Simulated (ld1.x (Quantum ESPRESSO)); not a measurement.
Logarithmic derivatives: boron, PAW

ld1.x (Quantum ESPRESSO) 7.5 input, shortened:

```
&input
   title='B', zed=5., rel=1, dft='WC', iswitch=3,
   config='[He] 2s2 2p1'
 /
 &inputp
   pseudotype=3, lpaw=.true., tm=.true., lloc=-1, rcloc=1.60,
   nlcc=.true., new_core_ps=.true., rcore=1.25,
   which_augfun='BESSEL', rmatch_augfun=1.10
 /
4
2S  1  0   2.00   0.00  1.05  1.35  0.0
2S  1  0   0.00   2.15  1.05  1.35  0.0
2P  2  1   1.00   0.00  1.95  2.10  0.0
2P  2  1   0.00   4.30  1.95  2.10  0.0
 &test
   configts(1)='2s2 2p1'
 /
```

The phase is arctan(r·u′/u) with u = r·R(r), unwrapped; energies in Ry, scanned from -3 to 5 Ry. A pole is an energy at which the radial function vanishes at the test radius. The pseudo phase is shifted by a multiple of π to meet the all-electron one at the reference energy, and phase errors are pseudo minus all-electron; the curves can meet again beyond the range given. Levels narrower than the energy grid can be missing from the lists of poles.

For each channel, where are the poles, and over which energies does the pseudopotential scatter like the atom?

```json
{"channel": "s", "radius (bohr)": "2.30", "reference energy (Ry)": "-0.69", "poles, all-electron": "0.35", "poles, pseudo": "0.35", "unbroken range about the reference energy with phases within 0.05 rad": "the whole range", "phase error 1 Ry above the reference energy (rad)": "+0.000"}
{"channel": "p", "radius (bohr)": "2.30", "reference energy (Ry)": "-0.26", "poles, all-electron": "0.69", "poles, pseudo": "0.69", "unbroken range about the reference energy with phases within 0.05 rad": "the whole range", "phase error 1 Ry above the reference energy (rad)": "-0.003"}
```

Phases in the p channel:

```csv
E (Ry),all-electron,pseudo
-3.00,1.298,1.298
-2.52,1.266,1.266
-2.04,1.220,1.220
-1.56,1.143,1.143
-1.08,0.985,0.984
-0.60,0.479,0.478
-0.12,-0.902,-0.902
0.36,-1.433,-1.434
0.84,-1.613,-1.617
1.32,-1.726,-1.732
1.80,-1.835,-1.844
2.28,-1.986,-2.002
2.76,-2.287,-2.320
3.24,-3.059,-3.107
3.72,-3.958,-3.968
4.20,-4.320,-4.320
4.68,-4.477,-4.479
```

The run behind this took 0.46 s of wall time on one thread (processor not recorded).
